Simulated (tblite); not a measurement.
C₇H₁₄OS.
SMILES with atom numbers: `[CH3:1][C@@H:2]1[CH2:3][CH2:4][CH2:5][S@@:6](=[O:7])[CH2:8][CH2:9]1` (hydrogens: H10, H11, H12 on C1; H13 on C2; H14, H15 on C3; H16, H17 on C4; H18, H19 on C5; H20, H21 on C8; H22, H23 on C9)

Computed with GFN2-xTB (tblite), gas phase: L-BFGS steps from a force-field or distance-geometry start until the largest atomic force falls under 0.01 eV/Å.

Geometry at step 4:
```
atom  x, y, z in Å
C1      2.5627   -0.2121    0.3080
C2      1.0459   -0.0069    0.2887
C3      0.3523   -1.3315   -0.0687
C4     -1.0537   -1.5548    0.5089
C5     -1.9823   -0.3547    0.5720
S6     -2.0337    0.5691   -1.0440
O7     -3.2643    1.3689   -1.0061
C8     -0.6656    1.7449   -0.5895
C9      0.7128    1.1187   -0.7044
H10     2.8390   -0.9707    1.0344
H11     3.0757    0.7087    0.5729
H12     2.9169   -0.5300   -0.6686
H13     0.7430    0.3032    1.2921
H14     0.9669   -2.1595    0.2952
H15     0.3251   -1.4301   -1.1560
H16    -0.9630   -1.9347    1.5275
H17    -1.5304   -2.3331   -0.0889
H18    -1.7119    0.3365    1.3712
H19    -3.0057   -0.6883    0.7466
H20    -0.7621    2.5620   -1.3049
H21    -0.8556    2.1417    0.4083
H22     0.8532    0.7496   -1.7231
H23     1.4300    1.9300   -0.5615
```

Task: Give the atomic forces at this geometry.

Result: 
```
atom  Fx (eV/Å)  Fy (eV/Å)  Fz (eV/Å)
  C1     -0.027     -0.001     -0.010
  C2     -0.101      0.039     -0.015
  C3     -0.019      0.044     -0.053
  C4      0.003      0.004      0.025
  C5     -0.026      0.047     -0.076
  S6      0.043      0.039      0.194
  O7      0.189     -0.093      0.041
  C8     -0.036     -0.056     -0.039
  C9      0.016      0.040     -0.030
 H10     -0.004     -0.037      0.035
 H11     -0.004      0.037      0.007
 H12     -0.002     -0.014     -0.056
 H13     -0.052      0.006      0.054
 H14      0.018      0.056     -0.010
 H15     -0.078      0.094     -0.009
 H16      0.049     -0.075      0.076
 H17     -0.016     -0.041      0.016
 H18      0.005     -0.019     -0.119
 H19      0.005      0.030     -0.022
 H20      0.000      0.010     -0.008
 H21     -0.045     -0.058     -0.045
 H22     -0.026     -0.044      0.005
 H23      0.108     -0.008      0.040
```

The largest, 0.21 eV/Å, acts on O7; the rms over all components is 0.055 eV/Å. The forces sum to zero within rounding, as they must for an isolated molecule in no field.

Task: Give the force on O7 in Eh/bohr and in nN.

Result: 0.215 eV/Å ÷ 51.422 = 0.00417 Eh/bohr, and 0.215 eV/Å × 1.602 = 0.34 nN.

Task: How far is this geometry from the end of the optimisation?

Result: 0.056 eV above it, and 0.146 Å rms away after alignment. The bonds farthest from their final lengths, with half the difference of the two atoms' forces along the bond (positive lengthens):

| bond | now (Å) | final (Å) | force along bond (eV/Å) |
| --- | --- | --- | --- |
| C3–C4 | 1.536 | 1.530 | +0.01 |
| C5–S6 | 1.862 | 1.857 | -0.12 |
| C2–C9 | 1.538 | 1.534 | -0.01 |
| S6=O7 | 1.468 | 1.465 | -0.10 |
| S6–C8 | 1.860 | 1.857 | -0.09 |
| C5–H18 | 1.091 | 1.088 | -0.03 |

The angle farthest from its final value is C3–C4–C5, 117.4° against 113.4°.

The cost below is that of the whole relaxation. On an Arm Neoverse V1 with one thread, on a shared host, this took 0.5 s wall.
